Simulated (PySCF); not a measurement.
def2 core potentials replace the inner electrons of Sn.

Delta-SCF ions had no search for a lower state. Excitations are Tamm–Dancoff values on a coarser integration grid. The basis has no diffuse functions, so Rydberg states are missing or too high.

Cartesian coordinates (Å):
```xyz
26

Sn     1.2126     1.1984     1.2066
Sn     1.1984    -1.1976    -1.2221
Sn    -1.2148     1.2139    -1.1892
Sn    -1.1982    -1.2141     1.2060
O      2.2203     0.0012    -0.0142
O     -0.0016     2.2220     0.0158
O      0.0149    -0.0157     2.2221
O     -2.2223     0.0002     0.0158
O     -0.0004    -2.2207    -0.0152
O     -0.0151     0.0153    -2.2204
C      2.4435     2.4138     2.4294
H      2.2638     2.1529     3.4804
H      2.1871     3.4661     2.2509
H      3.4934     2.2296     2.1672
C      2.4142    -2.4116    -2.4605
H      1.7677    -3.0342    -3.0923
H      3.0447    -3.0471    -1.8255
H      3.0417    -1.7643    -3.0864
C     -2.4458     2.4438    -2.3972
H     -3.4966     2.2183    -2.1744
H     -2.2280     2.2320    -3.4519
H     -2.2270     3.4949    -2.1686
C     -2.4122    -2.4464     2.4290
H     -2.2809    -3.4908     2.1173
H     -3.4599    -2.1425     2.3049
H     -2.1025    -2.3210     3.4748
```
Charge 0, multiplicity 1.

Question: Give the vertical ionisation energy (Delta-SCF), hole reorganisation energy (four-point) and brightest of the four lowest singlets (TDA) at the level ωB97X-D3(BJ)/def2-SVP // PBE0-D3(BJ)/def2-SVP (PySCF).

Answer: 
```
Item                                           Result
-------------------------------------------  --------
vertical ionisation energy (Delta-SCF)        9.93 eV
hole reorganisation energy (four-point)      2.739 eV
brightest of the four lowest singlets (TDA)   6.37 eV
```
